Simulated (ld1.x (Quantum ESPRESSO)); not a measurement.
**lanthanum: RRKJ pseudisation with PBE, fully relativistic reference atom.**

lanthanum, norm-conserving RRKJ (Kleinman–Bylander form), made with ld1.x (Quantum ESPRESSO) 7.5 (PBE, fully relativistic). Core [Kr] 4d10, reference 4f0 5s2 5p6 5d0 6s0 6p0 (charge +3). Waves: 5s (bound): rc 2.30 bohr; 5p (bound): rc 2.55 bohr; 5d (bound, empty): rc 3.45 bohr; 4f (bound, empty): rc 1.50 bohr. Local part: all-electron potential smoothed inside 2.60 bohr (lloc = -1). Core correction: Bessel-smoothed model core, default radius (core density twice the valence density).

Open shells are filled in proportion to 2j + 1 (rel_dist='average').

All-electron outer shells of the reference configuration (PBE, scalar-relativistic, ld1.x):

```
shell  level (eV)  outermost node (bohr)  outermost maximum (bohr)
   4p     -223.32                   0.34                      0.63
   4d     -127.14                   0.32                      0.68
   5s      -61.67                   0.77                      1.41
   5p      -44.74                   0.83                      1.58
   4f      -27.31                      –                      0.74
   5d      -23.35                   0.94                      2.05
   6s      -20.32                   1.80                      3.22
   6p      -15.86                   2.07                      3.74
```

(1) What does a ghost test show?

(2) Tests: 4f0 5s2 5p6 5d1 6s2 6p0; 4f0 5s2 5p6 5d1 6s1 6p0; 4f0 5s2 5p6 5d1 6s0 6p0; 4f0 5s2 5p6 5d0 6s2 6p1; 4f0 5s2 5p6 5d2 6s1 6p0; 4f0 5s2 5p6 5d1 6s0 6p1; 4f0 5s2 5p6 5d1 6s1 6p1. Which has the largest error in its energy relative to the reference configuration, and how large is it?

Results:

(1) No extra level below or beside the all-electron valence levels (s, p1/2, p3/2, d3/2, d5/2, f5/2, f7/2 tested).

(2) 4f0 5s2 5p6 5d0 6s2 6p1, with -281 meV (all-electron minus pseudo) on -33.50 eV.

Cost: the calculation behind this took 2.7 s of wall time on one thread (processor not recorded).
